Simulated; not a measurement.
Q: These are the eigenvalues of the occupied orbitals of an atom or ion with whole-number occupations (Ry). Calculated with a radial shooting solver on a logarithmic mesh with Libxc functionals: Dirac Kohn-Sham, LDA (Slater exchange, Perdew-Zunger correlation), spin-unpolarised, spherical densities, finite nucleus; Fermi nuclear charge, rms radius of each element as measured or else 0.836 A^(1/3) + 0.57 fm.

1s1/2: -7497.361
2s1/2: -1723.231
2p1/2: -1681.582
2p3/2: -1486.011
3s1/2: -697.1320
3p1/2: -681.9655

Which element is it, and in what charge state? The configuration may be excited. Open shells, if any, fill j = l - 1/2 first.

A: Z = 85, astatine, charge +71: At71+ in [Ne] 3s2 3p2. The list shows which subshells hold electrons but not how many an open one holds; the 1s level, -3748.7 hartree, gives Z - s = 86.6 by -(Z - s)^2/2, which with screening and relativity narrows Z to a few neighbours, and the depths of the outer levels then fix element, charge and occupations together.

Timing: the calculation behind this took 0.04 s (wall time) on one thread (processor not recorded).
